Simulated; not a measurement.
Species: Rn19+. Configuration: [Kr] 4d10 4f14 5s2 5p5 (the NIST ground configuration).

Method: scalar-relativistic Kohn-Sham, LB94 model potential, spin-polarised, spherical densities, finite nucleus; open shells are filled with parallel spins first (spin-orbit coupling, left out, can overturn this in heavy ions); Fermi nuclear charge, rms radius 5.6915 fm; computed with a radial shooting solver on a logarithmic mesh with Libxc functionals.

Energy parts (eV):
part                   energy
kinetic             732384.68
electron-nucleus  -1571894.35
Hartree             213189.17
(The LB94 potential has no energy functional, so no total or exchange-correlation energy is given.)

Orbitals (lengths in bohr, moments of r in powers of bohr; r(max) is where P^2 peaks; r(90%) holds 90 % of the orbital's charge):
| orbital | occ. | eigenvalue (eV) | r(max) | <r^4> | r(90%) |
|---|---|---|---|---|---|
| 1s up | 1 | -99306.02 | 0.009120 | 2.768e-07 | 0.0276 |
| 1s down | 1 | -99306.00 | 0.009120 | 2.768e-07 | 0.0276 |
| 2s up | 1 | -18466.49 | 0.05337 | 0.00003905 | 0.0983 |
| 2s down | 1 | -18466.34 | 0.05337 | 0.00003905 | 0.0983 |
| 2p up | 3 | -15738.68 | 0.04485 | 0.00003346 | 0.0945 |
| 2p down | 3 | -15738.46 | 0.04485 | 0.00003346 | 0.0945 |
| 3s up | 1 | -4861.614 | 0.1506 | 0.001385 | 0.239 |
| 3s down | 1 | -4861.445 | 0.1506 | 0.001385 | 0.239 |
| 3p up | 3 | -4089.707 | 0.1517 | 0.001578 | 0.247 |
| 3p down | 3 | -4089.542 | 0.1517 | 0.001578 | 0.247 |
| 3d up | 5 | -3348.633 | 0.1236 | 0.001209 | 0.232 |
| 3d down | 5 | -3348.498 | 0.1236 | 0.001209 | 0.232 |
| 4s up | 1 | -1479.798 | 0.3369 | 0.02915 | 0.509 |
| 4s down | 1 | -1479.608 | 0.3369 | 0.02918 | 0.509 |
| 4p up | 3 | -1226.956 | 0.3570 | 0.03916 | 0.549 |
| 4p down | 3 | -1226.845 | 0.3571 | 0.03920 | 0.549 |
| 4d up | 5 | -948.3533 | 0.3611 | 0.04972 | 0.585 |
| 4d down | 5 | -948.3197 | 0.3612 | 0.04977 | 0.585 |
| 4f up | 7 | -644.4927 | 0.3175 | 0.06109 | 0.618 |
| 4f down | 7 | -644.4770 | 0.3175 | 0.06110 | 0.618 |
| 5s up | 1 | -602.5138 | 0.6985 | 0.4696 | 1.02 |
| 5s down | 1 | -602.3556 | 0.6978 | 0.4672 | 1.01 |
| 5p up | 3 | -518.9706 | 0.7637 | 0.6776 | 1.11 |
| 5p down | 2 | -518.5281 | 0.7627 | 0.6742 | 1.11 |

The highest occupied level is 5p down at -518.53 eV. The electron density at the nucleus is 4.098e+06 e/bohr^3 (large components only). Spin moment in Bohr magnetons: 1. The density falls to 0.001 e/bohr^3 at r = 1.75 bohr.

Time and hardware: the calculation behind this took 0.44 s of wall time on one thread (processor not recorded).
